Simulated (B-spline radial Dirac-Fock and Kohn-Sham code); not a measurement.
**Scattering functions of Bi⁵⁹⁺**

System: Bi⁵⁹⁺, configuration [Ar] 3d6.

Input of the calculation (task.json; shells as n, l, electrons):

```json
{"items": [{
  "Z": 83,
  "q": 59,
  "cfg": [[1, 0, 2], [2, 0, 2], [2, 1, 6], [3, 0, 2], [3, 1, 6], [3, 2, 6]],
  "A": 209,
  "rrms": 5.5211,
  "do": ["scatter"],
  "s": [0.0, 0.09, 0.12, 0.14, 0.18, 0.22, 0.27, 0.34, 0.41, 0.51, 0.63, 0.78, 0.96, 1.19, 1.47, 1.82, 2.24, 2.77, 3.42, 4.22, 5.21, 6.44, 7.95],
  "pz": [0, 0.1, 0.2, 0.3, 0.4, 0.5, 0.6, 0.8, 1.0, 1.2, 1.4, 1.6, 1.8, 2.0, 2.5, 3.0, 4.0, 5.0, 7.0, 10.0, 15.0, 20.0, 30.0, 40.0, 60.0, 100.0],
  "hv_scatter": [5000, 8047.8, 10000, 20000, 30000, 50000, 500000, 1000000]
}]}
```

Launch: `python xray_run.py task.json out`

Method: Dirac-Fock orbitals of the configuration average with a finite nucleus. Computed with an atomic code on a B-spline grid. f₀ is the Fourier transform of the spherical electron density, S the Waller-Hartree incoherent function, and s = sin θ/λ.

```
s (Å⁻¹)      f₀       S
      0  24.000   0.000
   0.09  23.974   0.024
   0.12  23.953   0.042
   0.14  23.937   0.058
   0.18  23.895   0.095
   0.22  23.844   0.142
   0.27  23.765   0.213
   0.34  23.629   0.335
   0.41  23.463   0.484
   0.51  23.176   0.741
   0.63  22.759   1.112
   0.78  22.135   1.662
   0.96  21.255   2.426
   1.19  19.966   3.525
   1.47  18.234   4.966
   1.82  15.980   6.792
   2.24  13.393   8.851
   2.77  10.625  11.093
   3.42   8.190  13.275
   4.22   6.422  15.290
   5.21   5.270  17.127
   6.44   4.333  18.804
   7.95   3.332  20.256
```

f₀ starts at the number of electrons, 24, and has fallen to half at s ≈ 2.51 Å⁻¹. The sum of ⟨r²⟩ over the electrons is 0.4402 bohr².
